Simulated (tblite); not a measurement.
C₇H₉O₂ (doublet state).
Atom-mapped SMILES: `[CH2:1][O:2][C:3]1=[CH:4][C@@H:5]2[CH2:6][C@@H:7]2[CH2:8][O:9]1` (hydrogens: H10, H11 on C1; H12 on C4; H13 on C5; H14, H15 on C6; H16 on C7; H17, H18 on C8)

Structure optimised with GFN2-xTB, isolated species. This method treats the open shell by occupation alone, without spin polarisation.

Q: List the bond lengths, angles and torsions at this level.

A: 
| bond | length (Å) | order |
| --- | --- | --- |
| C1–O2 | 1.347 | single |
| O2–C3 | 1.335 | single |
| C3=C4 | 1.350 | double |
| C4–C5 | 1.470 | single |
| C5–C6 | 1.516 | single |
| C6–C7 | 1.494 | single |
| C7–C8 | 1.513 | single |
| C8–O9 | 1.417 | single |
| C3–O9 | 1.370 | single |
| C5–C7 | 1.506 | single |
| C1–H10 | 1.069 | single |
| C1–H11 | 1.070 | single |
| C4–H12 | 1.074 | single |
| C5–H13 | 1.081 | single |
| C6–H14 | 1.079 | single |
| C6–H15 | 1.079 | single |
| C7–H16 | 1.082 | single |
| C8–H17 | 1.101 | single |
| C8–H18 | 1.094 | single |

Orders are formal, as drawn. A selection of angles:
| angle | degrees |
| --- | --- |
| O2–C1–H10 | 114.3 |
| O2–C1–H11 | 121.4 |
| H10–C1–H11 | 124.3 |
| C1–O2–C3 | 122.2 |
| O2–C3–C4 | 120.7 |
| O2–C3–O9 | 116.1 |
| C4–C3–O9 | 123.2 |
| C3–C4–C5 | 119.7 |
| C3–C4–H12 | 119.8 |
| C5–C4–H12 | 120.5 |
| C4–C5–C6 | 118.5 |
| C4–C5–C7 | 115.5 |
| C4–C5–H13 | 115.5 |
| C6–C5–C7 | 59.2 |
| C6–C5–H13 | 117.4 |
| C7–C5–H13 | 119.1 |
| C5–C6–C7 | 60.0 |
| C5–C6–H14 | 118.5 |
| C5–C6–H15 | 117.3 |
| C7–C6–H14 | 118.4 |
| C7–C6–H15 | 117.9 |
| H14–C6–H15 | 114.3 |
| C6–C7–C8 | 119.4 |
| C6–C7–H16 | 118.8 |
| C8–C7–H16 | 113.5 |
| C5–C7–C6 | 60.7 |
| C5–C7–C8 | 115.6 |
| C5–C7–H16 | 119.1 |
| C7–C8–O9 | 113.5 |
| C7–C8–H17 | 109.0 |
| C7–C8–H18 | 111.3 |
| O9–C8–H17 | 109.4 |
| O9–C8–H18 | 104.7 |
| H17–C8–H18 | 108.8 |
| C3–O9–C8 | 115.1 |

Torsions: C1–O2–C3–C4 -179° (antiperiplanar); O2–C3–C4–C5 -177° (antiperiplanar); C3–C4–C5–C6 50° (synclinal); C4–C5–C6–C7 -104° (anticlinal); C5–C6–C7–C8 105° (anticlinal); C6–C7–C8–O9 -36° (synclinal); C7–C8–O9–C3 -49° (synclinal); O2–C3–O9–C8 -148° (anticlinal); C4–C5–C7–C6 109° (anticlinal).

The 3-membered ring C5–C6–C7 has internal angles of 59.2° to 60.7°. The 6 C–C bonds span 1.350 Å (C3=C4, drawn double) to 1.516 Å (C5–C6, drawn single), a spread of 0.166 Å. The 6-membered ring C3–C4–C5–C7–C8–O9 has internal angles of 113.5° to 123.2° (sum 703°, against 720° for a flat polygon); it is puckered, 0.16 Å rms from its mean plane, widest ring torsion 49°. C4 (carbon bonded to 2 C and H) is planar (angles 120.5°, 119.8° and 119.7°, sum 360.0°, 0.01 Å off the plane of its three neighbours). The C–O distances run from 1.335 Å (O2–C3, drawn single) to 1.417 Å (C8–O9, drawn single), a spread of 0.082 Å. O9 (oxygen bonded to 2 C) is bent (angle 115.1°). C3 (carbon bonded to C and 2 O) is planar (angles 123.2°, 120.7° and 116.1°, sum 360.0°, 0.00 Å off the plane of its three neighbours).

Point group: C1 (no symmetry element, even within 0.4 Å). GFN2-xTB frequencies show an imaginary mode (88i cm⁻¹), so the point is no minimum at that level. Torsions: H–C1–O2–C3 -178° and 0°, C1–O2–C3–C4 -179°, C3–C4–C5–C6 50°, C4–C5–C6–C7 -104°, C5–C6–C7–C8 105°, C6–C7–C8–O9 -36°. 2 starts were optimised and ended at 0.00 and 2.30 kcal/mol (GFN2-xTB); the lowest of these is shown.

One conformer stands for the species.

The numbers are calculated, not measured.

Wall time of the runs with 18 atoms in the input: GFN2-xTB geometry optimisation, 0.26 s; GFN2-xTB harmonic vibrations run, 0.49 s. They ran on one thread of Arm Neoverse V2. The times give a sense of scale, and aren't a controlled comparison. The hosts were shared, so the times are rough.
